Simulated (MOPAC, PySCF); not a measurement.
[Ti(CH3)3(Br)], neutral singlet in the gas phase. 

Cartesian coordinates (Å):
```xyz
14

Ti    -0.0243     0.0017     0.0085
C      0.4254     0.9894    -1.7369
H     -0.0913     0.5034    -2.5923
H      1.5261     0.9413    -1.8919
H      0.1060     2.0514    -1.6691
C      1.0826     0.8721     1.5056
H      0.8832     0.3652     2.4739
H      0.8217     1.9488     1.5931
H      2.1602     0.7709     1.2477
C      0.6381    -1.9332    -0.1962
H      0.4841    -2.4898     0.7532
H      1.7234    -1.9075    -0.4399
H      0.0857    -2.4421    -1.0150
Br    -2.3420     0.0828     0.4806
```
Charge 0, multiplicity 1.

All levels are single points at this geometry (PBE-D3(BJ)/def2-SVP); Pople sets use spherical d functions. Orbital energies aren't observables, and empty levels follow the basis.

```tsv
level	HOMO (eV)	LUMO (eV)	gap (eV)	dipole (D)	vertical IE, Delta-SCF (eV)
PBE-D3(BJ)/def2-TZVP in PySCF	-6.57	-3.27	3.30	1.76	–
TPSSh-D3(BJ)/def2-TZVP in PySCF	-7.24	-2.68	4.56	1.91	–
B3LYP/6-311+G** (LANL2DZ on Br, Ti) in PySCF	-7.91	-2.58	5.33	2.40	–
B3LYP/6-31G* (LANL2DZ on Ti) in PySCF	-7.70	-2.36	5.34	2.38	9.63
B3LYP/LANL2DZ in PySCF	-7.80	-2.42	5.38	2.64	–
BP86/6-31G* (LANL2DZ on Ti) in PySCF	-6.61	-3.29	3.31	2.23	–
SVWN5/6-31G* (LANL2DZ on Ti) in PySCF	-6.55	-3.39	3.17	2.22	–
HF/STO-3G in PySCF	-9.03	6.56	15.59	1.12	–
PM7 in MOPAC	-9.61	-1.49	8.12	1.27	–
```
